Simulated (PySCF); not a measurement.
Compound: In(CNMe)H3, C2H6InN.
SMILES: `[H][In]([H])([H])<-[C-]#[N+]C`

The closed-shell ground state was solved at several levels (PySCF, density fitting, gas phase). Isolated species at its PBE0-D3(BJ)/def2-SVP geometry, gas phase. Atoms past krypton carry effective core potentials; spin–orbit coupling is left out.

| level | basis functions | total energy (Eh) | HOMO (eV) | LUMO (eV) | gap (eV) | dipole (D) |
| --- | --- | --- | --- | --- | --- | --- |
| PBE0/pcSseg-1 (def2-TZVP on In) | 131 | -324.4490 | -7.15 | -0.66 | 6.49 | 7.33 |
| CAM-B3LYP/def2-SVPD | 140 | -324.4375 | -8.49 | 0.38 | 8.87 | 7.43 |

What might KT2/pcSseg-1 (def2-TZVP on In) (131 basis functions) give for the same quantities?

Total energy -328.0228 Eh, HOMO -6.07 eV, LUMO -1.65 eV, gap 4.42 eV, dipole 7.15 D.

Over all these levels, which gives the widest orbital gap and which the narrowest?

CAM-B3LYP/def2-SVPD (range-separated hybrid) has the widest, 8.87 eV, and KT2/pcSseg-1 (def2-TZVP on In) (GGA) the narrowest, 4.42 eV. Functional and basis both differ between the two, so the spread mixes both effects.

How far do the dipole and the HOMO energy spread over the levels?

The dipole runs from 7.15 to 7.43 D (mean 7.30 D) and the HOMO from -8.49 to -6.07 eV.

Wall-clock times with 10 atoms in the input: PBE0/pcSseg-1 In:def2-TZVP NMR shielding, 15 s; KT2/pcSseg-1 In:def2-TZVP NMR shielding, 25 s; TDDFT CAM-B3LYP/def2-SVPD, 55 s. They ran on one thread (processor not recorded). Each time covers all that its run computed.
